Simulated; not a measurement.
Minus the highest occupied eigenvalue as an estimate of the ionisation energy, Th20+ to Th39+. The LB94 potential has the -1/r tail that LDA and GGA lack but no energy functional. All-electron calculation, scalar-relativistic Kohn-Sham, LB94 model potential, spin-polarised, spherical densities, finite nucleus; open shells are filled with parallel spins first (spin-orbit coupling, left out, can overturn this in heavy ions); Fermi nuclear charge, rms radius 5.7848 fm. Program: a radial shooting solver on a logarithmic mesh with Libxc functionals.

| species | configuration | HOMO | -e(HOMO) (eV) | <r> (bohr) | IE, NIST (eV) | kind |
|---|---|---|---|---|---|---|
| Th20+ | [Xe] 4f14 5d2 | 5d up | 479.29 | 0.816 | 480 | theory |
| Th21+ | [Xe] 4f14 5d1 | 5d up | 507.77 | 0.806 | 508 | theory |
| Th22+ | [Xe] 4f14 | 5p | 651.74 | 0.724 | 650 | theory |
| Th23+ | [Kr] 4d10 4f14 5s2 5p5 | 5p down | 683.66 | 0.718 | 680 | theory |
| Th24+ | [Kr] 4d10 4f14 5s2 5p4 | 5p down | 716.15 | 0.711 | 720 | theory |
| Th25+ | [Kr] 4d10 4f14 5s2 5p3 | 5p up | 750.20 | 0.708 | 750 | theory |
| Th26+ | [Kr] 4d10 4f14 5s2 5p2 | 5p up | 783.18 | 0.701 | 830 | theory |
| Th27+ | [Kr] 4d10 4f14 5s2 5p1 | 5p up | 816.69 | 0.695 | 870 | theory |
| Th28+ | [Kr] 4d10 4f14 5s2 | 5s | 962.71 | 0.638 | 970 | theory |
| Th29+ | [Kr] 4d10 4f14 5s1 | 5s up | 999.96 | 0.634 | 1010 | theory |
| Th30+ | [Kr] 4d10 4f14 | 4f | 1154.2 | 0.354 | 1090 | theory |
| Th31+ | [Kr] 4d10 4f13 | 4f down | 1214.2 | 0.350 | 1160 | theory |
| Th32+ | [Kr] 4d10 4f12 | 4f down | 1275.1 | 0.346 | 1240 | theory |
| Th33+ | [Kr] 4d10 4f11 | 4f down | 1337.2 | 0.342 | 1310 | theory |
| Th34+ | [Kr] 4d10 4f10 | 4f down | 1400.3 | 0.338 | 1380 | theory |
| Th35+ | [Kr] 4d10 4f9 | 4f down | 1464.4 | 0.335 | 1460 | theory |
| Th36+ | [Kr] 4d10 4f8 | 4f down | 1529.5 | 0.331 | 1530 | theory |
| Th37+ | [Kr] 4d10 4f7 | 4f up | 1607.4 | 0.327 | 1600 | theory |
| Th38+ | [Kr] 4d10 4f6 | 4f up | 1675.1 | 0.324 | 1680 | theory |
| Th39+ | [Kr] 4d10 4f5 | 4f up | 1743.8 | 0.320 | 1760 | theory |

Reference values: NIST Atomic Spectra Database (exp. = measured, semi-emp. = semi-empirical, theory = theoretical value adopted there). Open shells are spherical and high-spin; term and fine-structure splittings are not resolved. Spin-orbit splitting is averaged out at the scalar-relativistic level.

Run times: 20 timed runs behind this took 0.21 to 0.28 s of wall time each (median 0.24 s), on one thread (processor not recorded).
